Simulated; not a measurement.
Results of a calculation; reference values are marked as such.
Ionisation ladder of fermium, from Fm88+ to Fm96+. Each ion is in the ground configuration listed by NIST, and IE = E(next ion) - E(this ion). Level of theory: non-relativistic Kohn-Sham, TPSS, spin-polarised, spherical densities, point nucleus; open shells are filled with parallel spins first (spin-orbit coupling, left out, can overturn this in heavy ions); meta-GGA in the generalised Kohn-Sham scheme; relativity is left out, which matters for an element this heavy (a radial shooting solver on a logarithmic mesh with Libxc functionals).

| species | configuration | E (hartree) | IE, Delta-SCF (eV) | <r> HOMO (bohr) | IE, NIST (eV) | kind | error (eV) |
|---|---|---|---|---|---|---|---|
| Fm88+ | [Ne] 3s2 | -20076.2771 | 12674.9 | 0.144 | 14800 | theory | -2125.1 |
| Fm89+ | [Ne] 3s1 | -19610.4832 | 12843.8 | 0.143 | 15000 | theory | -2156.2 |
| Fm90+ | [Ne] | -19138.4830 | 29679 | 0.0523 | 30300 | theory | -620.9 |
| Fm91+ | [He] 2s2 2p5 | -18047.7947 | 30106 | 0.0521 | 30800 | theory | -694.4 |
| Fm92+ | [He] 2s2 2p4 | -16941.4359 | 30520 | 0.0519 | 31300 | theory | -780.4 |
| Fm93+ | [He] 2s2 2p3 | -15819.8611 | 31094 | 0.0516 | 31800 | theory | -705.7 |
| Fm94+ | [He] 2s2 2p2 | -14677.1670 | 31529 | 0.0514 | 38400 | theory | -6870.8 |
| Fm95+ | [He] 2s2 2p1 | -13518.4912 | 31951 | 0.0512 | 39100 | theory | -7148.6 |
| Fm96+ | [He] 2s2 | -12344.2998 | 32543 | 0.0609 | 40000 | theory | -7457.2 |

Reference values: NIST Atomic Spectra Database (exp. = measured, semi-emp. = semi-empirical, theory = theoretical value adopted there). The ionisation energy per charge of the ion left behind rises most, in proportion, at Fm90+ ([Ne]), from 142.71 to 326.14 eV. Relativity is left out here, which matters for elements this heavy. Open shells are spherical and high-spin; term and fine-structure splittings are not resolved.

Time and hardware: 10 timed runs behind this took 0.05 to 0.11 s of wall time each (median 0.06 s), on one thread (processor not recorded).
